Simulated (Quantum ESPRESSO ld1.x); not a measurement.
The numbers below are computed, except where a source is named.
Q: The aim is neutral radium in [Rn] 7s2. This ld1.x (Quantum ESPRESSO 7.5) run was made with `OMP_NUM_THREADS=1 ld1.x < ld1.in > ld1.out`. Can the result be used? Name any fault.

```
 &input
    zed=88.0,
    iswitch=1,
    rel=1,
    dft='PZ',
    config='[Rn] 7s2 5g1',
    verbosity='high',
    prefix='ld1',
    max_out_wfc=37,
    file_charge='ld1.rho',
 /
```

Output (excerpt):

```
     Program LD1 v.7.5 starts

 %%%%%%%%%%%%%%%%%%%%%%%%%%%%%%%%%%%%%%%%%%%%%%%%%%%%%%%%%%%%%%%%%%%%%%%%%%%%%%
     Error in routine el_config (17):
     l not found:G
 %%%%%%%%%%%%%%%%%%%%%%%%%%%%%%%%%%%%%%%%%%%%%%%%%%%%%%%%%%%%%%%%%%%%%%%%%%%%%%

     stopping ...
```

A: No (refused). The line at issue: config='[Rn] 7s2 5g1'. The program stops in el_config with "l not found:G": the config string knows s, p, d and f alone. The sound input gives -24961.541 hartree.
